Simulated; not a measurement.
Reactions of CH3ClIIn (`[CH3][In]([Cl])[I]`).

Computed with an electronic-structure code on PBE0-D4/def2-TZVP structures; ΔE is electronic, products minus reactants. CBS: MP2 limit from def2 TZ/QZ plus the TZ coupled-cluster correction, frozen cores. This one scheme is used for every species, atoms too. No spin–orbit coupling; open shells (•) take unrestricted orbitals. Spin–orbit coupling would lower the free atoms: strongly for I. def2 core potentials past Kr. For Br, Ga, I, In outer-core shells are correlated without core-valence functions, so the limit isn't a true one: a few kJ/mol of doubt a bond, and 10 to 20 or more in all where bonds break to atoms. Scalar relativity is left out up to krypton. One conformer a species, not always the lowest.

| reaction | MP2/CBS(def2) (kcal/mol) | CCSD(T)/CBS(def2) (kcal/mol) |
| --- | --- | --- |
| `[CH3][In]([Cl])[I]` + H–F → `[CH3][In]([F])[Cl]` + HI | 24.8 | 21.9 |
| `[CH3][In]([Cl])[I]` + `CC[O][Al]([Cl])[Cl]` → `CC[O][In]([CH3])[Cl]` + `[Cl][Al]([Cl])[I]` | 23.8 | 23.8 |
| `[CH3][In]([Cl])[I]` + H₂S → `[CH3][In]([SH])[Cl]` + HI | 14.8 | 13.8 |
| `[CH3][In]([Cl])[I]` + `C[SiH](F)C#N` → `[Cl][InH][I]` + `C[Si](C)(F)C#N` | -3.0 | -4.3 |
| `[CH3][In]([Cl])[I]` → I• + `[CH3][In][Cl]`• | 83.4 | 77.6 |
| `[CH3][In]([Cl])[I]` + `CC(C)Br` → `[CH3][In]([Cl])[Br]` + `CC(C)I` | 1.2 | 1.0 |
| `[CH3][In]([Cl])[I]` + CH₃OH → `C[O][In]([CH3])[Cl]` + HI | 30.2 | 28.3 |
| `[CH3][In]([Cl])[I]` + `C[O][GaH][OH]` → `C[O][GaH][O]C` + `[Cl][InH][I]` | 27.2 | 24.3 |
| `[CH3][In]([Cl])[I]` + `F[SiH2]N[SiH2]Cl` → `CN([SiH2]F)[SiH2]Cl` + `[Cl][InH][I]` | 20.7 | 18.9 |
| `[CH3][In]([Cl])[I]` + CH₃NH₂ → `C[NH][In]([CH3])[Cl]` + HI | 34.2 | 32.8 |

Largest T1 diagnostic: 0.016, for `[CH3][In][Cl]`•.

Wall times of runs on species here (2 to 14 atoms): PBE0-D4/def2-TZVP relaxation (24 runs), 0.6 s to 2.9 min each on 2 to 4 threads, plus one NVIDIA H100 GPU for 4 of the runs; PBE0-D4/def2-TZVP vibrational analysis (20 runs), 1.2 s to 3.7 min each on 2 to 4 threads, plus one NVIDIA H100 GPU for one of the runs. They ran on various AMD EPYC, Arm Neoverse and Intel Xeon processors (where recorded). Some hosts and some GPUs were shared, so the times are rough. The program was a development build.
